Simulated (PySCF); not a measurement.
Isomers of CH4S3. All species are isolated molecules in the gas phase. One relaxed conformer stands for each flexible species; it need not be the lowest. Strings in code marks are SMILES.

Quantity: vertical ionisation energy (energy after one electron is removed minus that of the parent at the parent's geometry), in eV.

Case: `CSSS` (C–S–S–S torsion 83°, S–S–S–H torsion -91°). Geometry of `CSSS` (neutral, multiplicity 1, Å):

```xyz
8

C     -1.3096    -0.1117    -0.3252
S     -0.3764     1.3897    -0.7486
S      1.3310     1.1912     0.3692
S      2.6344    -0.0453    -0.6842
H     -2.2703    -0.0313    -0.8353
H     -1.4698    -0.1747     0.7490
H     -0.7864    -0.9954    -0.6869
H      2.2472    -1.2226    -0.1554
```

Problem. What vertical ionisation energy (energy after one electron is removed minus that of the parent at the parent's geometry) does B3LYP/6-31G* // B3LYP-D3(BJ)/def2-TZVP (PySCF) give?

Solution. 9.05 eV.
